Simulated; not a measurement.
Input (wB97X-V/def2-TZVP):

Input:
```yaml
crystal:
  periodic: [false, false, false]
  atoms:
    - {symbol: Li, position_ang: [-0.00000000, -0.00000000, -2.05571537]}
    - {symbol: C, position_ang: [-0.00000000, -0.00000000, -0.15006635]}
    - {symbol: N, position_ang: [0.00000000, 0.00000000, 1.00964918]}
basis:
  gaussian:
    orbitals: def2-TZVP
hamiltonian:
  xc: {name: wB97X-V}
relax: {f_tol: 0.003, max_steps: 100}
```

Output:

```
Functional definition: wB97X-V
integrals: 0.02 GiB planned
464 factors; their error is unknown
integrals: 0.06 GiB planned
146 factors; integrals over basis functions are off by at most 1.1e-5 eV
mean field: 0.21 GiB planned
mean field evaluation 1: about -2727.9791 eV, gradient 3.9e1 eV
mean field evaluation 2: about -2728.2485 eV, gradient 4.0e1 eV
mean field evaluation 4: about -2731.3671 eV, gradient 1.4e0 eV
mean field evaluation 8: about -2731.3784 eV, gradient 1.6e-1 eV
mean field -2731.37844793 eV, -100.3763065668 hartree, gradient 7.5e-5 eV, S^2 0.000000; 0 other end points of the search recorded, 0 dependent functions left out
the calculation of the forces begins
reference -2731.37844599 eV, -100.3763064953 hartree; 8, 8 occupied and 68, 68 virtual orbitals, 464 factors
relax step   1: F+E_penalty+E_count = -2731.37844793 eV  Δ(F+E_penalty+E_count) = +0.000e0 eV  max|allowed force component| = 2.061e-1 eV/Å  Δτ_max = 0.0000 Å  (26 SCF iters, accepted)
these checks for a lower state are left out or cut short: starts, cluster_reference, orbital_swaps, neighbouring_geometries, increment
integrals: 0.02 GiB planned
464 factors; their error is unknown
integrals: 0.06 GiB planned
146 factors; integrals over basis functions are off by at most 1.1e-5 eV
mean field: 0.21 GiB planned
mean field evaluation 16: about -2731.3726 eV, gradient 2.5e-1 eV
mean field -2731.37919018 eV, -100.3763338437 hartree, gradient 1.4e-5 eV, S^2 0.000000; 0 other end points of the search recorded, 0 dependent functions left out
the calculation of the forces begins
reference -2731.37918823 eV, -100.3763337723 hartree; 8, 8 occupied and 68, 68 virtual orbitals, 464 factors
relax step   2: F+E_penalty+E_count = -2731.37919018 eV  Δ(F+E_penalty+E_count) = -7.422e-4 eV  max|allowed force component| = 3.074e-2 eV/Å  Δτ_max = 0.0063 Å  (34 SCF iters, accepted)
these checks for a lower state are left out or cut short: starts, cluster_reference, orbital_swaps, neighbouring_geometries, increment
integrals: 0.02 GiB planned
464 factors; their error is unknown
integrals: 0.06 GiB planned
146 factors; integrals over basis functions are off by at most 1.1e-5 eV
mean field: 0.21 GiB planned
mean field -2731.37924676 eV, -100.3763359231 hartree, gradient 6.7e-5 eV, S^2 0.000000; 0 other end points of the search recorded, 0 dependent functions left out
the calculation of the forces begins
reference -2731.37924482 eV, -100.3763358518 hartree; 8, 8 occupied and 68, 68 virtual orbitals, 464 factors
relax step   3: F+E_penalty+E_count = -2731.37924676 eV  Δ(F+E_penalty+E_count) = -5.659e-5 eV  max|allowed force component| = 1.326e-3 eV/Å  Δτ_max = 0.0025 Å  (22 SCF iters, accepted)
integrals: 0.02 GiB planned
464 factors; their error is unknown
integrals: 0.06 GiB planned
146 factors; integrals over basis functions are off by at most 1.1e-5 eV
mean field: 0.21 GiB planned
mean field evaluation 32: about -2728.2107 eV, gradient 4.0e1 eV
mean field -2731.37924676 eV, -100.3763359231 hartree, gradient 6.7e-5 eV, S^2 0.000000; 1 other end points of the search recorded, 0 dependent functions left out
the calculation of the forces begins
reference -2731.37924482 eV, -100.3763358518 hartree; 8, 8 occupied and 68, 68 virtual orbitals, 464 factors
Total energy: -2731.37924482 eV, -100.3763358518 hartree
Atom 0 at    -0.000000    -0.000000    -2.064429 Å, force     0.000000    -0.000000    -0.000099 eV/Å
Atom 1 at     0.000000     0.000000    -0.145332 Å, force     0.000000     0.000000     0.001326 eV/Å
Atom 2 at    -0.000000    -0.000000     1.013629 Å, force    -0.000000    -0.000000    -0.001228 eV/Å
Dipole moment:    -0.000000    -0.000000    -1.924356 e Å
```
